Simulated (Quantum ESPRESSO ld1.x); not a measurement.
The thorium ion Th+, 89 electrons, occupied as [Rn] 6d1 7s2. Method: Dirac Kohn-Sham, LDA (Slater exchange, VWN5 correlation), spin-unpolarised, spherical densities, point nucleus; open shells are shared between the two j in proportion to 2j + 1; computed with ld1.x of Quantum ESPRESSO 7.5.

Spin-orbit splittings of the eigenvalues, e(l+1/2) - e(l-1/2), with zeta = 2 splitting/(2l+1) and mean radii in bohr:

shell  occ.  splitting (eV)  zeta (eV)  <r> j=l-1/2  <r> j=l+1/2
2p        6            3431       2288      0.04747      0.05743
3p        6           785.8      523.9       0.1431       0.1611
3d       10           161.3      64.51       0.1390       0.1444
4p        6           202.8      135.2       0.3304       0.3667
4d       10           37.49      15.00       0.3645       0.3755
4f       14           9.560      2.732       0.3677       0.3732
5p        6           46.78      31.19       0.7282       0.8079
5d       10           6.870      2.748       0.9138       0.9424
6p        6           8.061      5.374        1.708        1.928
6d        1          0.6365     0.2546        2.790        2.904
7p        0           1.060     0.7063        4.426        4.929
7d        0         0.09107    0.03643        7.799        8.049

The run behind this took 0.95 s of wall time on one thread of Intel Xeon at 2.6 GHz. The host was shared with other jobs, which can slow a run.
